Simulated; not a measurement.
The gradient vanishes at this geometry of TaH4 (point group C4v).

```xyz
5

Ta     0.0000     0.0000     0.6636
H      1.5561     0.0000    -0.1659
H      0.0000     1.5561    -0.1659
H     -1.5561     0.0000    -0.1659
H      0.0000    -1.5561    -0.1659
```
Charge 0, spin multiplicity 2.

Task: Minimum or saddle, according to PBE-D3(BJ)/def2-TZVP with def2 ECPs, unrestricted?

Result: Saddle of order 2, 124i, 124i cm⁻¹. Vibrational wavenumbers (cm⁻¹): 124i, 124i, 712, 722, 832, 1805 (the lowest ones). The lowest imaginary mode moves mainly H2, H4, H3, H5. Stepping along it and relaxing lowers the energy by 15.5 kcal/mol: the bonds are kept, in a shape that is tetrahedral (that point against this one: sorted bond angles differing by up to 34°), and the point group is then D2d (minimum). The finite-difference Hessian keeps the D3 coordination weights fixed. At the final point <S²> = 0.76. Spin–orbit coupling is left out, which matters for heavy atoms. The multiplicity was held at 2; other spin states were not compared, and one may lie lower.
